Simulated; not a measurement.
Co IV, 24 electrons, occupied as [Ar] 3d6.

Method: Dirac Kohn-Sham, PBE, spin-unpolarised, spherical densities, point nucleus; open shells are shared between the two j in proportion to 2j + 1; computed with a radial shooting solver on a logarithmic mesh with Libxc functionals.

Energy parts (Ry):
part                       energy
total                 -2781.82408
kinetic                2823.79253
electron-nucleus      -6602.84556
Hartree                1113.90277
exchange-correlation   -116.67382

Orbitals (lengths in bohr, moments of r in powers of bohr; r(max) is where P^2 peaks; r(90%) holds 90 % of the orbital's charge):
orbital	occ.	eigenvalue (Ry)	<r^4>	r(90%)	<r>	r(max)	small-component weight
1s1/2	2	-560.8352	0.00004638	0.100	0.05619	0.03678	9.45e-03
2s1/2	2	-68.94390	0.01034	0.396	0.2553	0.2132	1.75e-03
2p1/2	2	-60.18794	0.007597	0.365	0.2228	0.1703	1.74e-03
2p3/2	4	-59.09853	0.007961	0.370	0.2259	0.1728	1.71e-03
3s1/2	2	-10.34270	0.7450	1.15	0.7682	0.6673	3.89e-04
3p1/2	2	-7.71833	0.9741	1.23	0.7991	0.6712	3.48e-04
3p3/2	4	-7.57916	1.019	1.24	0.8082	0.6785	3.42e-04
3d3/2	2.4	-3.32918	2.823	1.58	0.9379	0.6538	2.41e-04
3d5/2	3.6	-3.31294	2.868	1.59	0.9418	0.6562	2.40e-04

The highest occupied level is 3d5/2 at -45.075 eV. For comparison, the ionisation energy in NIST's Atomic Spectra Database is 51.3 eV (semi-empirical). In exact Kohn-Sham theory the highest level is minus the ionisation energy, but local and semilocal functionals leave it too shallow, through self-interaction and a potential that decays too fast; potentials with the right tail come closer. The density falls to 0.001 e/bohr^3 at r = 2.72 bohr.

Beside tabulated values, note that spin-unpolarised runs miss the spin-polarisation part of the exchange energy of open shells.

The run behind this took 0.22 s (wall time) on one thread of Intel Xeon Platinum 8259CL. The host was shared with other jobs.
